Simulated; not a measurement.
Results of a calculation; reference values are marked as such.
Neutral oganesson, [Rn] 5f14 6d10 7s2 7p6. Code: a radial shooting solver on a logarithmic mesh with Libxc functionals. Model: non-relativistic Kohn-Sham, exchange-only B88, spin-polarised, spherical densities, point nucleus. Every spin shell is full or empty, so the densities are truly spherical. Functionals are evaluated on that one density, not self-consistently. Rank these orbital-free kinetic functionals by their error against the exact value of the orbitals, and give that value: Thomas-Fermi, von Weizsacker, TF + vW, TF + vW/9, APBEK, revAPBEK, Perdew 92, Thakkar, Pearson, LKT, PG1, DePristo-Kress, Ernzerhof.

Answer. Exact: 46324.4 hartree. From best to worst, with 100 (|E| - |E exact|)/|E exact| (equal figures are ties): APBEK +0.04, revAPBEK +0.15, DePristo-Kress -0.22, Ernzerhof -0.46, Perdew 92 -0.62, TF + vW/9 -0.63, Pearson -0.74, Thakkar -0.89, Thomas-Fermi -4.08, PG1 +10.67, LKT +13.75, TF + vW +26.98, von Weizsacker -68.95.

Cost: the calculation behind this needed 0.51 s of wall time on one thread (processor not recorded).
